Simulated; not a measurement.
Ionisation ladder of polonium, from Po XLV to Po LXVI. Each ion is in the ground configuration listed by NIST, and IE = E(next ion) - E(this ion). Calculated with a radial shooting solver on a logarithmic mesh with Libxc functionals: scalar-relativistic Kohn-Sham, r2SCAN, spin-polarised, spherical densities, finite nucleus; open shells are filled with parallel spins first (spin-orbit coupling, left out, can overturn this in heavy ions); meta-GGA in the generalised Kohn-Sham scheme; Fermi nuclear charge, rms radius 5.5628 fm.

[
 {"species": "Po XLV", "configuration": "[Kr] 4d4", "IE, Delta-SCF (eV)": "2269.8", "-e(HOMO) (eV)": "2239.5", "HOMO": "4d up", "<r> HOMO (bohr)": "0.352", "IE, NIST (eV)": "2281", "kind": "theory", "error (eV)": "-11.2"},
 {"species": "Po XLVI", "configuration": "[Kr] 4d3", "IE, Delta-SCF (eV)": "2333.2", "-e(HOMO) (eV)": "2302.8", "HOMO": "4d up", "<r> HOMO (bohr)": "0.349", "IE, NIST (eV)": "2345", "kind": "theory", "error (eV)": "-11.8"},
 {"species": "Po XLVII", "configuration": "[Kr] 4d2", "IE, Delta-SCF (eV)": "2396.7", "-e(HOMO) (eV)": "2366.3", "HOMO": "4d up", "<r> HOMO (bohr)": "0.347", "IE, NIST (eV)": "2414", "kind": "theory", "error (eV)": "-17.3"},
 {"species": "Po XLVIII", "configuration": "[Kr] 4d1", "IE, Delta-SCF (eV)": "2460.5", "-e(HOMO) (eV)": "2430.0", "HOMO": "4d up", "<r> HOMO (bohr)": "0.345", "IE, NIST (eV)": "2480", "kind": "theory", "error (eV)": "-19.5"},
 {"species": "Po XLIX", "configuration": "[Kr]", "IE, Delta-SCF (eV)": "2797.0", "-e(HOMO) (eV)": "2767.4", "HOMO": "4p", "<r> HOMO (bohr)": "0.346", "IE, NIST (eV)": "2740", "kind": "theory", "error (eV)": "+57.0"},
 {"species": "Po L", "configuration": "[Ar] 3d10 4s2 4p5", "IE, Delta-SCF (eV)": "2859.3", "-e(HOMO) (eV)": "2830.2", "HOMO": "4p down", "<r> HOMO (bohr)": "0.345", "IE, NIST (eV)": "2803", "kind": "theory", "error (eV)": "+56.3"},
 {"species": "Po LI", "configuration": "[Ar] 3d10 4s2 4p4", "IE, Delta-SCF (eV)": "2919.7", "-e(HOMO) (eV)": "2891.7", "HOMO": "4p down", "<r> HOMO (bohr)": "0.343", "IE, NIST (eV)": "2873", "kind": "theory", "error (eV)": "+46.7"},
 {"species": "Po LII", "configuration": "[Ar] 3d10 4s2 4p3", "IE, Delta-SCF (eV)": "3006.0", "-e(HOMO) (eV)": "2975.7", "HOMO": "4p up", "<r> HOMO (bohr)": "0.341", "IE, NIST (eV)": "2938", "kind": "theory", "error (eV)": "+68.0"},
 {"species": "Po LIII", "configuration": "[Ar] 3d10 4s2 4p2", "IE, Delta-SCF (eV)": "3069.7", "-e(HOMO) (eV)": "3039.9", "HOMO": "4p up", "<r> HOMO (bohr)": "0.340", "IE, NIST (eV)": "3194", "kind": "theory", "error (eV)": "-124.3"},
 {"species": "Po LIV", "configuration": "[Ar] 3d10 4s2 4p1", "IE, Delta-SCF (eV)": "3131.4", "-e(HOMO) (eV)": "3102.7", "HOMO": "4p up", "<r> HOMO (bohr)": "0.338", "IE, NIST (eV)": "3268", "kind": "theory", "error (eV)": "-136.6"},
 {"species": "Po LV", "configuration": "[Ar] 3d10 4s2", "IE, Delta-SCF (eV)": "3460.6", "-e(HOMO) (eV)": "3434.9", "HOMO": "4s", "<r> HOMO (bohr)": "0.327", "IE, NIST (eV)": "3450", "kind": "theory", "error (eV)": "+10.6"},
 {"species": "Po LVI", "configuration": "[Ar] 3d10 4s1", "IE, Delta-SCF (eV)": "3534.5", "-e(HOMO) (eV)": "3508.6", "HOMO": "4s up", "<r> HOMO (bohr)": "0.325", "IE, NIST (eV)": "3524", "kind": "semi-emp.", "error (eV)": "+10.3"},
 {"species": "Po LVII", "configuration": "[Ar] 3d10", "IE, Delta-SCF (eV)": "5844.9", "-e(HOMO) (eV)": "5774.8", "HOMO": "3d", "<r> HOMO (bohr)": "0.150", "IE, NIST (eV)": "5785", "kind": "theory", "error (eV)": "+59.9"},
 {"species": "Po LVIII", "configuration": "[Ar] 3d9", "IE, Delta-SCF (eV)": "5992.7", "-e(HOMO) (eV)": "5922.2", "HOMO": "3d down", "<r> HOMO (bohr)": "0.149", "IE, NIST (eV)": "5930", "kind": "theory", "error (eV)": "+62.7"},
 {"species": "Po LIX", "configuration": "[Ar] 3d8", "IE, Delta-SCF (eV)": "6141.1", "-e(HOMO) (eV)": "6070.4", "HOMO": "3d down", "<r> HOMO (bohr)": "0.148", "IE, NIST (eV)": "6084", "kind": "theory", "error (eV)": "+57.1"},
 {"species": "Po LX", "configuration": "[Ar] 3d7", "IE, Delta-SCF (eV)": "6290.0", "-e(HOMO) (eV)": "6219.1", "HOMO": "3d down", "<r> HOMO (bohr)": "0.147", "IE, NIST (eV)": "6248", "kind": "theory", "error (eV)": "+42.0"},
 {"species": "Po LXI", "configuration": "[Ar] 3d6", "IE, Delta-SCF (eV)": "6439.1", "-e(HOMO) (eV)": "6368.2", "HOMO": "3d down", "<r> HOMO (bohr)": "0.146", "IE, NIST (eV)": "6405", "kind": "theory", "error (eV)": "+34.1"},
 {"species": "Po LXII", "configuration": "[Ar] 3d5", "IE, Delta-SCF (eV)": "6647.6", "-e(HOMO) (eV)": "6573.5", "HOMO": "3d up", "<r> HOMO (bohr)": "0.145", "IE, NIST (eV)": "6557", "kind": "theory", "error (eV)": "+90.6"},
 {"species": "Po LXIII", "configuration": "[Ar] 3d4", "IE, Delta-SCF (eV)": "6803.3", "-e(HOMO) (eV)": "6728.8", "HOMO": "3d up", "<r> HOMO (bohr)": "0.144", "IE, NIST (eV)": "6856", "kind": "theory", "error (eV)": "-52.7"},
 {"species": "Po LXIV", "configuration": "[Ar] 3d3", "IE, Delta-SCF (eV)": "6959.6", "-e(HOMO) (eV)": "6884.9", "HOMO": "3d up", "<r> HOMO (bohr)": "0.143", "IE, NIST (eV)": "7015", "kind": "theory", "error (eV)": "-55.4"},
 {"species": "Po LXV", "configuration": "[Ar] 3d2", "IE, Delta-SCF (eV)": "7116.4", "-e(HOMO) (eV)": "7041.5", "HOMO": "3d up", "<r> HOMO (bohr)": "0.142", "IE, NIST (eV)": "7191", "kind": "theory", "error (eV)": "-74.6"},
 {"species": "Po LXVI", "configuration": "[Ar] 3d1", "IE, Delta-SCF (eV)": "7273.3", "-e(HOMO) (eV)": "7198.5", "HOMO": "3d up", "<r> HOMO (bohr)": "0.141", "IE, NIST (eV)": "7350", "kind": "theory", "error (eV)": "-76.7"}
]

Reference values: NIST Atomic Spectra Database (exp. = measured, semi-emp. = semi-empirical, theory = theoretical value adopted there). Errors are taken from the NIST values before rounding. The ionisation energy per charge of the ion left behind rises most, in proportion, at Po LVII ([Ar] 3d10), from 63.116 to 102.54 eV. Open shells are spherical and high-spin; term and fine-structure splittings are not resolved. Spin-orbit splitting is averaged out at the scalar-relativistic level.

Run times: 23 timed runs behind this needed 0.11 to 0.17 s of wall time each (median 0.14 s), on one thread (processor not recorded).
